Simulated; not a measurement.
PBE against CCSD(T) for [BF]+. Each level is taken at its own relaxed geometries (where no basis is named, def2-TZVP; correlated levels with the program's default frozen cores; DFT functionals carry a dispersion term only where D3 is named; B3LYP without a tag has the VWN-RPA local term).

The structure compared is the lowest at CCSD(T) among those that both levels reach and that pass the checks made (modes over 15 cm⁻¹, clear bonding, no singlet with degenerate open orbitals and, where defined, T1 under 0.022 for singlets or 0.03 for open shells and <S²> within 0.1 of the pure value). Its geometry at CCSD(T):

```xyz
2

B     -0.3384    -0.2696    -0.4288
F      0.3384     0.2696     0.4288
```
Charge +1, spin multiplicity 2.

```json
[
 {"quantity": "mean F–B bond of the doublet (Å)", "B3LYP/6-31G*": "1.222", "PBE": "1.225", "r2SCAN": "1.217", "B3LYP (VWN5)": "1.215", "PBE0": "1.212", "MP2/6-31G*": "1.228", "CCSD(T)": "1.218", "PBE − CCSD(T)": "+0.006"},
 {"quantity": "highest mode of the doublet (cm⁻¹)", "B3LYP/6-31G*": "1695", "PBE": "1650", "r2SCAN": "1692", "B3LYP (VWN5)": "1698", "PBE0": "1718", "MP2/6-31G*": "1701", "CCSD(T)": "1700", "PBE − CCSD(T)": "-50"}
]
```

Open shells are unrestricted. CCSD(T) started from a stationary point reached with PBE0/def2-TZVP. Multiplicity 4 is left out (unconverged or unlike at the two levels, or too high above the lowest end found). The multiplicity alone is fixed; the levels may sit in different spatial states. 

CCSD(T) is a level with limits of its own, so these are differences from it and not errors. Differences are taken before rounding.
Like structures have the same bonds, angles within 12° and torsions within 30°; open shells and d-metal species must also agree within 0.045 Å and 12 % in the top mode, and such a diatomic may not be both longer by over 0.015 Å and stiffer by over 3 % at one level, to screen out the grossest mismatches of electronic state.
Bonds are judged by distance (1.2 times the sum of covalent radii, 1.32 for bridging hydrogen, 1.5 where pieces are held stiffly; atoms across a flat four-ring of two O, N, S or halogen bridges, and doubly bridged s-block atoms, are not joined).
